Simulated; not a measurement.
ClGa, singlet, at a GFN2-xTB geometry (such geometries of metal compounds can be far from the true shape).

The program was given this input:
Input:
```yaml
crystal:
  periodic: [false, false, false]
  atoms:
    - {symbol: Ga, position_ang: [-0.00000000, -0.00000000, -0.76826451]}
    - {symbol: Cl, position_ang: [0.00000000, 0.00000000, 1.40095293]}
basis:
  gaussian:
    orbitals: STO-3G
hamiltonian:
  xc: hf
```

Q: What total energy does HF/STO-3G give?

A: -2355.4810 Eh

Q: Predict the number of basis functions from HF/STO-3G.

A: 27
